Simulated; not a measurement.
The numbers below are computed, except where a source is named.
At0.5+, configuration [Xe] 4f14 5d10 6p(up 2.5, down 2.5) 6s(up 0.75, down 0.75) (fractional occupations, a model configuration). Code: a radial shooting solver on a logarithmic mesh with Libxc functionals. Model: scalar-relativistic Kohn-Sham, r2SCAN, spin-polarised, spherical densities, finite nucleus; meta-GGA in the generalised Kohn-Sham scheme; Fermi nuclear charge, rms radius 5.5391 fm.

Radial electron density D(r) = 4 pi r^2 rho(r):

r (bohr),D(r) (e/bohr)
0.001258,20.25
0.001706,30.23
0.002293,43.47
0.003108,60.86
0.004212,81.07
0.005708,101.1
0.007736,115.8
0.01048,119.9
0.01421,113.0
0.01926,106.1
0.02589,115.9
0.03509,145.2
0.04755,163.1
0.06445,143.9
0.08735,128.2
0.1184,150.4
0.1604,138.0
0.2174,91.80
0.2923,100.7
0.3962,94.22
0.5369,47.84
0.7277,30.72
0.9862,22.75
1.337,11.01
1.811,5.546
2.455,3.204
3.301,1.289
4.473,0.2590
6.062,0.02159
8.216,0.0005995

D(r) has 4 maxima, at r = 0.00991, 0.0472, 0.131, 0.332 bohr, and minima at 0.0196, 0.0839, 0.236 bohr, inside which lie 1.87, 10.94, 29.97 electrons.

Cost: the run behind this took 0.4 s (wall time) on one thread of Intel Xeon Platinum 8259CL. The host was shared with other jobs, which can slow a run.
